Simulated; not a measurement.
Results of a calculation; reference values are marked as such.
All-electron atom: I39+ in [Ne] 3s2 3p2 (the NIST ground configuration).

Code: a radial shooting solver on a logarithmic mesh with Libxc functionals. Model: Dirac Kohn-Sham, PBE, spin-unpolarised, spherical densities, finite nucleus; open shells fill j = l - 1/2 first; Fermi nuclear charge, rms radius 4.75 fm.

Energy parts (eV):
| part | energy |
|---|---|
| total | -157568.844 |
| kinetic | 168967.914 |
| electron-nucleus | -343985.508 |
| Hartree | 20277.181 |
| exchange-correlation | -2828.431 |

Orbitals (lengths in bohr, moments of r in powers of bohr):
orbital  occ.  eigenvalue (eV)      <r^4>
1s1/2       2        -35347.97  2.636e-06
2s1/2       2        -7369.441  0.0004159
2p1/2       2        -7085.127  0.0002626
2p3/2       4        -6777.566  0.0003124
3s1/2       2        -2902.989    0.01168
3p1/2       2        -2801.133    0.01017
3p3/2       0        -2723.934    0.01136

The highest occupied level is 3p1/2 at -2801.1 eV. For comparison, the ionisation energy in NIST's Atomic Spectra Database is 2836 eV (theoretical). In exact Kohn-Sham theory the highest level is minus the ionisation energy, but local and semilocal functionals leave it too shallow, through self-interaction and a potential that decays too fast; potentials with the right tail come closer.

Beside tabulated values, note that spin-unpolarised runs miss the spin-polarisation part of the exchange energy of open shells.

The calculation behind this took 0.06 s of wall time on one thread (processor not recorded).
